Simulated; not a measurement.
Consider the formal exchange of groups at a B–O bond: `B[O][AlH][BH2]` + `OCO` → `BC(O)O` + `[BH2][AlH][OH]`.

Computed with an electronic-structure code on PBE0-D4/def2-TZVP structures; ΔE is electronic, products minus reactants. CCSD(T)/CBS adds triple-zeta CCSD(T) − MP2 to the extrapolated MP2 energy (def2 sets, frozen cores). This one scheme is used for every species. Functionals use def2-TZVPP. B3LYP here is the variant with VWN-RPA as its local correlation; programs differ in this. Each species was taken in one conformer, which may not be the lowest. Close contacts that the SMILES don't draw, and that count in the energies: O···B 1.66 Å in `BC(O)O`.

`B[O][AlH][BH2]`:

Cartesian coordinates in Å:
```
B -0.704 0.129 2.123
O -0.097 -0.233 0.994
Al 0.666 -0.682 -0.448
B 0.238 0.478 -2.171
H -0.173 0.925 2.856
H -1.780 -0.339 2.398
H 1.630 -1.937 -0.356
H 0.881 1.443 -2.477
H -0.662 0.216 -2.919
```

`OCO`:

```xyz
7

O    -0.293    0.715    0.943
C     0.401    0.052   -0.072
O    -0.412   -0.806   -0.816
H    -0.975    1.255    0.532
H     1.209   -0.485    0.435
H     0.826    0.749   -0.801
H    -0.756   -1.479   -0.220
```

`BC(O)O`:

```xyz
9

B     0.764    0.242    0.788
C    -0.343   -0.447   -0.041
O     0.060    0.989   -0.515
O    -0.058   -1.357   -0.994
H     0.455    0.786    1.811
H     1.904   -0.004    0.539
H    -1.398   -0.396    0.235
H    -0.598    1.621   -0.204
H    -0.786   -1.434   -1.619
```

`[BH2][AlH][OH]`:

Z-matrix (Å, degrees):
```
B
Al 1 2.121
H 1 1.199 2 122.7
H 1 1.199 2 122.7 3 -178.8
O 2 1.703 1 116.4 3 -90.7
H 2 1.595 1 125.1 3 89.3
H 5 0.956 2 123.0 1 179.9
```

(1) Is it downhill or uphill in electronic energy at CCSD(T)/CBS, and by how much? (Best estimate.)

(2) What do these levels give: B3LYP-D4, PBE, HF/def2-TZVPP, MP2/def2-TZVPP, SCS-MP2/def2-QZVPP, CCSD/CBS(def2)? (An estimate is asked.)

Largest T1 diagnostic among the species: 0.014.

## Answers

(1) The calculation gave: Uphill: ΔE = +151.6 kJ/mol.

(2) Computed: B3LYP-D4 157.9, PBE 132.8, HF/def2-TZVPP 202.3, MP2/def2-TZVPP 148.4, SCS-MP2/def2-QZVPP 157.5, CCSD/CBS(def2) 159.5 kJ/mol.

From PBE to PBE0 (25 % exact exchange), in def2-TZVPP and without D4, ΔE moves by +12.1 kJ/mol. In def2-TZVPP, CCSD(T) changes the Hartree–Fock value by −51.2 kJ/mol (the triples alone add −7.9 kJ/mol) and MP2 changes it by −53.9 kJ/mol.

Wall-clock times of runs on species here (7 to 9 atoms): PBE0-D4/def2-TZVPP single point (4 runs), 1 to 2.7 s each on 2 threads; B3LYP-D4/def2-TZVPP single point (4 runs), 1.3 to 3.6 s each on 2 threads; CCSD(T)/def2-QZVPP single point, 3.1 s on one NVIDIA H100 GPU, with 2 threads; MP2/def2-QZVPP single point (3 runs), 9 to 18 s each on 2 threads; CCSD(T)/def2-TZVPP single point (4 runs), 12 to 64 s each on 2 threads; PBE0-D4/def2-TZVP vibrational analysis (3 runs), 46 to 98 s each on 2 threads. They ran on various AMD EPYC and Arm Neoverse processors. The hosts and some GPUs were shared, so the times are rough. The program was a development build.
